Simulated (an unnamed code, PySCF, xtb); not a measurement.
Energy difference R1 → P1, each structure at its B3LYP-D3(BJ)/def2-TZVP stationary point, reached from a drawn start; harmonic modes at that level show minima.
R1, FGeH7OSi (SMILES F.[SiH3][O][GeH3]) (charge 0, multiplicity 1):
```xyz
11

Si     1.626    -0.102    -0.160
O      0.026     0.049     0.244
Ge    -1.469    -0.097    -0.771
H      1.983     0.902    -1.190
H      2.411     0.117     1.069
H      1.883    -1.455    -0.707
H     -1.472    -1.515    -1.360
H     -2.619     0.152     0.204
H     -1.367     0.971    -1.870
F     -0.647     0.586     2.709
H     -0.354     0.392     1.830
```
P1, FGeH7OSi (SMILES O[SiH3].[F][GeH3]) (charge 0, multiplicity 1):
```xyz
11

F     -0.28586    -0.79902    -1.72440
Ge    -1.88947    -0.20494    -1.25154
H     -2.86875    -1.07411    -2.04850
H     -1.91585     1.26933    -1.66071
H     -1.97452    -0.42742     0.26016
Si     1.60433     0.18724     1.44718
O      1.18026     0.81321    -0.01596
H      2.82546    -0.65211     1.36443
H      0.51621    -0.64877     2.01847
H      1.85324     1.33986     2.33729
H      0.95505     0.19674    -0.72643
```

P less R. No zero-point or thermal terms; no spin–orbit coupling. One arrangement of each flexible species, with no search for the lowest. No counterpoise correction.

Programs: unnamed code (Gaussian basis) for Hartree–Fock, density functionals and correlated methods; PySCF for the D3/D4 terms; xtb for the GFN methods. All values are computed, each at the level named.

### Question
One of these levels gives -68.3 kJ/mol for the reaction energy. Which?
A. GFN2-xTB
B. revPBE-D4/def2-TZVPPD
C. BLYP-D3(BJ)/def2-TZVPPD

### Answer
A, GFN2-xTB. The others give -7.9 (BLYP-D3(BJ)/def2-TZVPPD), -5.8 (revPBE-D4/def2-TZVPPD)

The unnamed code is a program for electronic structure.
